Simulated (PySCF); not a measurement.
Two species compared at the same levels of theory.

First species: PhOCH2F, C7H7FO.
SMILES: `FCOc1ccccc1`

Second species: C11H7FO.
Z-matrix (Å and degrees, PBE0-D3(BJ)/def2-SVP geometry), rows numbered from 1:
```
O 
C   1  1.1886
F   2  1.3465  1  118.86
C   2  1.4778  1  129.27  3   179.89
C   4  1.3863  2  118.25  1  -179.23
C   5  1.4059  4  121.48  2   179.77
C   6  1.3740  5  119.60  4    -0.01
C   7  1.4174  6  121.14  5     0.03
C   8  1.4183  7  120.45  6  -179.96
C   9  1.3737  8  120.81  7   179.99
C  10  1.4109  9  119.69  8     0.04
C  11  1.3771 10  121.03  9    -0.06
C  12  1.4199 11  120.80 10     0.01
H   5  1.0897  4  118.91  2    -0.25
H   6  1.0917  5  119.72  4  -180.00
H   7  1.0932  6  120.42  5  -179.97
H   9  1.0929  8  118.51  7     0.00
H  10  1.0923  9  120.31  8  -179.96
H  11  1.0926 10  119.63  9   179.99
H  12  1.0879 11  120.30 10  -179.88
```

Levels: B3LYP/def2-SVPD for dipole moment, HOMO energy, LUMO energy, HOMO–LUMO gap, static isotropic polarisability and electronic spatial extent ⟨r²⟩ about the centre of nuclear charge; TDDFT B3LYP/def2-SVPD for lowest singlet excitation; TDA B3LYP/def2-SVPD for lowest triplet excitation (Tamm–Dancoff); PBE0-D3(BJ)/def2-SVP for rotational constant A and rotational constant C. Geometries: PBE0-D3(BJ)/def2-SVP. All species are isolated and taken at one optimised geometry, non-relativistic unless stated; the electronic structure was computed with PySCF and density fitting.

The conformers computed, where there is a choice (atom-mapped SMILES and torsion angles):
- `[F:1][CH2:2][O:3][c:4]1[cH:5][cH:6][cH:7][cH:8][cH:9]1`: F1–C2–O3–C4 -77°, C2–O3–C4–C5 22°
- `[O:1]=[C:2]([F:3])[c:4]1[cH:5][cH:6][cH:7][c:8]2[cH:9][cH:10][cH:11][cH:12][c:13]12`: O1–C2–C4–C5 -179°

Question: Which of the two has the higher LUMO energy, and by how much?

Answer: The first: -0.64 eV against -2.51 eV, a difference of 1.87 eV.

Question: Which has the higher HOMO–LUMO gap?

Answer: The first: 6.05 eV against 4.21 eV, a difference of 1.84 eV.

Question: Which has the higher static isotropic polarisability?

Answer: The second: 134.6 au against 86.8 au, a difference of 47.8 au.

Question: Which of the two has the higher ⟨r²⟩, and by how much?

Answer: The second: 2233 bohr² against 1259 bohr², a difference of 974 bohr².

Question: Which of the two has the higher dipole moment, and by how much?

Answer: The second: 4.04 D against 1.51 D, a difference of 2.53 D.

Question: Which of the two has the higher T1 energy, and by how much?

Answer: The first: 4.09 eV against 2.72 eV, a difference of 1.37 eV.

Question: Which has the higher rotational constant C?

Answer: The first: 0.874 GHz against 0.466 GHz, a difference of 0.408 GHz.

Question: Which has the higher rotational constant A?

Answer: The first: 4.108 GHz against 1.375 GHz, a difference of 2.733 GHz.

On the first: No computed singlet falls in the visible range (750 to 380 nm, 1.65 to 3.26 eV); S1 lies 1.92 eV above its blue end. The principal polarisabilities are 55.3, 91.8 and 113.3 au; their mean is the isotropic value.

On the second: The principal polarisabilities are 68.2, 155.6 and 179.9 au; their mean is the isotropic value. The 10 singlets span 3.77 to 6.28 eV, and their oscillator strengths add up to 1.32.

Wall-clock times with 16 to 20 atoms in the input: TDDFT B3LYP/def2-SVPD (2 runs), 2 to 2.1 min each; PBE0-D3(BJ)/def2-SVP geometry optimisation (2 runs), 83 s to 7.1 min each. They ran on one thread of Arm Neoverse V1 (where recorded). Each time covers all that its run computed. Some hosts were shared with other jobs, which can slow a run.
